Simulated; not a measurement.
Results of a calculation; reference values are marked as such.
All-electron atom: neutral californium in [Hg] 5f11 6p5 7s2 (not the ground configuration). Level of theory: Dirac Kohn-Sham, PBE, spin-unpolarised, spherical densities, point nucleus; open shells are shared between the two j in proportion to 2j + 1 (a radial shooting solver on a logarithmic mesh with Libxc functionals).

X-ray form factor f0, the Fourier transform of the density (f0(0) = 98):

sin(theta)/lambda (1/angstrom),f0 (electrons)
0.05,96.429
0.1,92.688
0.15,88.159
0.2,83.425
0.25,78.692
0.3,74.120
0.4,65.902
0.5,59.097
0.6,53.492
0.8,44.809
1,38.353
1.25,32.134
1.5,27.105
2,19.676

Cost: the run behind this needed 0.26 s (wall time) on one thread of Arm Neoverse V2. The host was shared, so the time is rough.
